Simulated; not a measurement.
A set of 12 reactions (group exchange), with CCSD(T)/CBS values in kJ/mol:

```json
{"reaction": "`N[Si@H](O)O[Si@@H](N)O` + `C=S` → `N[SiH](O)C=S` + `N[SiH](O)O`", "ΔE": "134.3"}
{"reaction": "`C=C(Cl)[SeH]` + `[CH3][GeH]([CH3])[Cl]` → `[CH3][Ge]([CH3])([Cl])[SeH]` + `C=CCl`", "ΔE": "-115.3"}
{"reaction": "`F[Si](S)(Cl)Cl` + CH₄ → `C[Si](F)(S)Cl` + HCl", "ΔE": "86.2"}
{"reaction": "`P[Se][SiH2][SeH]` + CH₄ → `C[Se]P` + `[SiH3][SeH]`", "ΔE": "120.2"}
{"reaction": "`C[Si](C)(N)N` + SiH₄ → `C[Si](N)(N)[SiH3]` + CH₄", "ΔE": "6.5"}
{"reaction": "`CO[Si](O)(Cl)Cl` + `CO[Si](F)(F)SC` → `CO[Si](F)(F)S[Si](Cl)(Cl)OC` + CH₃OH", "ΔE": "93.6"}
{"reaction": "`O[CH2][In]([F])[F]` + SiH₄ → `[F][In]([F])[SiH3]` + CH₃OH", "ΔE": "-73.6"}
{"reaction": "`BC(C)O[SiH3]` + `BC[SiH3]` → `BBC[SiH3]` + `CCO[SiH3]`", "ΔE": "-2.0"}
{"reaction": "`[Cl][Ga]1[O][SiH2]1` + `CC` → `C[CH2][Ga]1[O][SiH2]1` + HCl", "ΔE": "120.6"}
{"reaction": "`CC1CB1O` + `BN=C` → `BN=CC` + `OB1CC1`", "ΔE": "-24.8"}
{"reaction": "`OC[SeH]` + `CCO` → `CC(O)[SeH]` + CH₃OH", "ΔE": "5.5"}
{"reaction": "`Cl[SiH2][O][GeH3]` + CH₄ → `C[SiH2][O][GeH3]` + HCl", "ΔE": "114.1"}
```

Program: an electronic-structure code. Geometries: PBE0-D4/def2-TZVP. ΔE: electronic, gas phase. CCSD(T)/CBS adds triple-zeta CCSD(T) − MP2 to the extrapolated MP2 energy (def2 sets, frozen cores). This one scheme is used for every species. Functionals use def2-TZVPP. B3LYP here is the variant with VWN-RPA as its local correlation; programs differ in this. def2 core potentials past Kr. For Ga, Ge, In, Se outer-core shells are correlated without core-valence functions, which leaves a few kJ/mol of doubt a bond. Scalar relativity is left out up to krypton. One conformer a species, not always the lowest.

Task: Give the mean, mean absolute and largest difference (level minus CCSD(T)/CBS, kJ/mol) for: r2SCAN-D4, PBE0-D4, ωB97X-V, ωB97M-V, PBE0, B3LYP, HF/def2-TZVPP, MP2/def2-TZVPP, CCSD/def2-TZVPP, CCSD(T)/def2-TZVPP, HF/def2-QZVPP, SCS-MP2/def2-QZVPP, HF/CBS(def2), MP2/CBS(def2). (An estimate is asked.)

Result: The calculation gave: 
```
             level  mean  mean absolute  largest
         r2SCAN-D4   0.8            4.0      8.5
           PBE0-D4  -2.6            4.6    -10.8
           ωB97X-V  -0.3            2.6      7.3
           ωB97M-V   1.0            2.3      8.3
              PBE0  -2.1            4.9     -9.3
             B3LYP   0.9            5.1     15.4
     HF/def2-TZVPP   4.2           11.5     35.2
    MP2/def2-TZVPP   1.9            2.2      5.4
   CCSD/def2-TZVPP  -0.1            2.9     -8.0
CCSD(T)/def2-TZVPP  -0.2            2.0     -6.2
     HF/def2-QZVPP   4.5           11.8     35.5
SCS-MP2/def2-QZVPP   2.3            2.9      6.4
      HF/CBS(def2)   4.6           11.9     35.5
     MP2/CBS(def2)   2.1            2.9      7.7
```

The largest T1 diagnostic in the set is 0.016, for `C=S` (customary mark 0.02).

CCSD(T)/CBS is a level of theory with its own doubt, and the functionals carry their triple-zeta basis error, so these figures describe this set and don't rank the functionals.

Wall times of runs on species here (2 to 17 atoms): PBE0-D4/def2-TZVPP single point (40 runs), 0.2 to 19 s each on 2 to 4 threads, plus one NVIDIA H100 GPU for 5 of the runs; wB97X-V/def2-TZVPP single point (40 runs), 0.6 to 41 s each on 2 to 4 threads, plus one NVIDIA H100 GPU for 5 of the runs; wB97M-V/def2-TZVPP single point (40 runs), 0.8 to 59 s each on 2 to 4 threads, plus one NVIDIA H100 GPU for 5 of the runs; CCSD(T)/def2-QZVPP single point (10 runs), 0.95 s to 4.8 min each on 2 to 4 threads, plus one NVIDIA H100 GPU for 3 of the runs; PBE0-D4/def2-TZVP relaxation (40 runs), 0.65 s to 5.7 min each on 2 to 4 threads, plus one NVIDIA H100 GPU for 7 of the runs; PBE0-D4/def2-TZVP vibrational analysis (31 runs), 1.5 s to 7.7 min each on 2 to 4 threads, plus one NVIDIA H100 GPU for one of the runs. They ran on various AMD EPYC, Arm Neoverse and Intel Xeon processors (where recorded). Some hosts and some GPUs were shared, so the times are rough. The program was a development build.
